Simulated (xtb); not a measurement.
xtb input:

```bash
xtb mol.xyz --gfn 2 --sp --chrg 1 --uhf 2
```
mol.xyz:
```
2

Sr    -0.00000000    -0.00000000    -0.38660307
F      0.00000000     0.00000000     1.63232406
```

### Question
Which total energy does the run end on?

### Answer
-4.64593 Eh (GFN2-xTB).
